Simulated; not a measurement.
Question: Species: At. Configuration: [Xe] 4f14 5d9.5 6s2 6p5.5 (fractional occupations, a model configuration). Calculated with a radial shooting solver on a logarithmic mesh with Libxc functionals: non-relativistic Kohn-Sham, r2SCAN, spin-polarised, spherical densities, point nucleus; open shells are filled with parallel spins first (spin-orbit coupling, left out, can overturn this in heavy ions); meta-GGA in the generalised Kohn-Sham scheme; relativity is left out, which matters for an element this heavy. Some entries of the table are withheld. Estimate them.

orbital  occ.  eigenvalue (Ry)  <r^2> (bohr^2)
1s up       1        -6265.837       0.0004235
1s down     1        -6265.836       0.0004235
2s up       1        -1067.753        0.006545
2s down     1        -1067.744        0.006545
2p up       3        -1029.330        0.004819
2p down     3        -1029.323        0.004819
3s up       1        -260.0060         0.03994
3s down     1        -260.0039         0.03994
3p up       3        -241.6064         0.03663
3p down     3        -241.6037         0.03663
3d up       5        -207.3132         0.02800
3d down     5        -207.3074         0.02800
4s up       1        -60.87862          0.1853
4s down     1        -60.87433          0.1853
4p up       3        -52.60802          0.1882
4p down     3        -52.60277          0.1882
4d up       5        -37.32439          0.1926
4d down     5        -37.31715          0.1925
4f up       7        -16.53158          0.1983
4f down     7        -16.52302          0.1981
5s up       1        -11.42118          0.8647
5s down     1        -11.37703          0.8643
5p up       3         -8.48645          0.9755
5p down     3         -8.44150          0.9751
5d up       5         -3.56369           1.376
5d down   4.5         -3.51835           1.376
6s up       1              (1)             (2)
6s down     1              (3)             (4)
6p up       3         -0.57026           7.735
6p down   2.5         -0.54048           7.870

Answer: 
(1) 6s up eigenvalue (Ry): -1.21890
(2) 6s up <r^2> (bohr^2): 5.390
(3) 6s down eigenvalue (Ry): -1.18312
(4) 6s down <r^2> (bohr^2): 5.439

Time and hardware: the run behind this took 0.17 s of wall time on one thread (processor not recorded).
